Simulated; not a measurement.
Results of a calculation; reference values are marked as such.
Sm21+, 41 electrons, occupied as [Kr] 4d5.

Level of theory: Dirac Kohn-Sham, relativistic LDA (MacDonald-Vosko exchange, VWN5 correlation), spin-unpolarised, spherical densities, finite nucleus; open shells fill j = l - 1/2 first; Fermi nuclear charge, rms radius 5.0819 fm (a radial shooting solver on a logarithmic mesh with Libxc functionals).

Energy parts (eV):
part                      energy
total                 -278341.54
kinetic                301229.46
electron-nucleus      -657372.38
Hartree                 82961.39
exchange-correlation    -5160.01

Orbitals (lengths in bohr, moments of r in powers of bohr; <r^-3> diverges for s and p1/2):
| orbital | occ. | eigenvalue (eV) | <r^-3> | <1/r> |
|---|---|---|---|---|
| 1s1/2 | 2 | -46918.21 | - | 68.52 |
| 2s1/2 | 2 | -8166.960 | - | 16.30 |
| 2p1/2 | 2 | -7781.136 | - | 16.29 |
| 2p3/2 | 4 | -7184.801 | 8824 | 14.53 |
| 3s1/2 | 2 | -2237.093 | - | 5.952 |
| 3p1/2 | 2 | -2070.171 | - | 5.873 |
| 3p3/2 | 4 | -1948.055 | 1864 | 5.430 |
| 3d3/2 | 4 | -1657.458 | 312.3 | 5.310 |
| 3d5/2 | 6 | -1630.694 | 280.0 | 5.198 |
| 4s1/2 | 2 | -855.4759 | - | 2.649 |
| 4p1/2 | 2 | -788.7859 | - | 2.570 |
| 4p3/2 | 4 | -756.7411 | 495.2 | 2.428 |
| 4d3/2 | 4 | -645.1374 | 76.75 | 2.285 |
| 4d5/2 | 1 | -638.6346 | 68.56 | 2.251 |

The highest occupied level is 4d5/2 at -638.63 eV. Summed over all electrons, <r^2> = 6.080 bohr^2, which gives a Langevin (diamagnetic) susceptibility term of -4.82 x 10^-6 cm^3/mol. The electron density at the nucleus is 5.264e+05 e/bohr^3.

The calculation behind this took 0.11 s (wall time) on one thread (processor not recorded).
